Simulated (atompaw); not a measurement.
## Cutoff test, At, PAW (atompaw)

At (Z = 85), PAW, made with atompaw 4.2.0.5 (PBEsol, scalar-relativistic). Core [Xe] 4f14 5d10, reference 6s2 6p4.5 (charge +0.5). Waves: 6s (bound): rc 2.35 bohr; 6s channel at -1.2 Ry: rc 2.35 bohr; 6p (bound): rc 2.35 bohr; 6p channel at 0.5 Ry: rc 2.35 bohr; 6d channel at 0.1 Ry: rc 2.35 bohr; 6d channel at 2.45 Ry: rc 2.35 bohr. Local part: bessel scheme, radius 2.15 bohr. Core correction: smooth core density matched at 1.75 bohr. Augmentation charge: besselshape compensation charge, radius 2.10 bohr; PAW radius 2.35 bohr; waves and projectors: custom polynom2 7 10 vanderbiltortho.

The pseudo-atom Hamiltonian at the reference potential is diagonalised in spherical Bessel functions j_l(qr) that vanish at 20 bohr, with q² up to the cutoff. All-electron valence levels (Ry): 6s -1.7318, 6p -0.7707.

**Question.** How do the lowest levels (Ry) of each channel move with the cutoff, and are there ghosts?

**Answer.**

```csv
cutoff (Ry),s #1,p #1,p #2,d #1,d #2,f #1,Σ f·Δε (mRy)
8,-1.7281,-0.7678,-0.0853,-0.0746,0.0180,0.0346,20.6
10,-1.7306,-0.7688,-0.0854,-0.0747,0.0180,0.0346,11.2
12,-1.7315,-0.7699,-0.0855,-0.0748,0.0179,0.0346,4.5
15,-1.7316,-0.7706,-0.0856,-0.0748,0.0179,0.0346,0.9
18,-1.7317,-0.7707,-0.0856,-0.3966,-0.0747,0.0346,0.4
21,-1.7318,-0.7707,-0.0856,-0.5876,-0.0747,0.0346,0.3
400,-1.7318,-0.7707,-0.0856,-0.6788,-0.0747,0.0346,0.0
```

Result: ghost state, extra bound levels that the all-electron valence spectrum of the same l lacks: d at -9.2 eV (a true bound ghost makes a file unfit for plane-wave use); 10 mRy is reached at 12 Ry and 1 mRy at 15 Ry.

Run time: the atompaw run behind this took 13 s of wall time on one thread (processor not recorded).
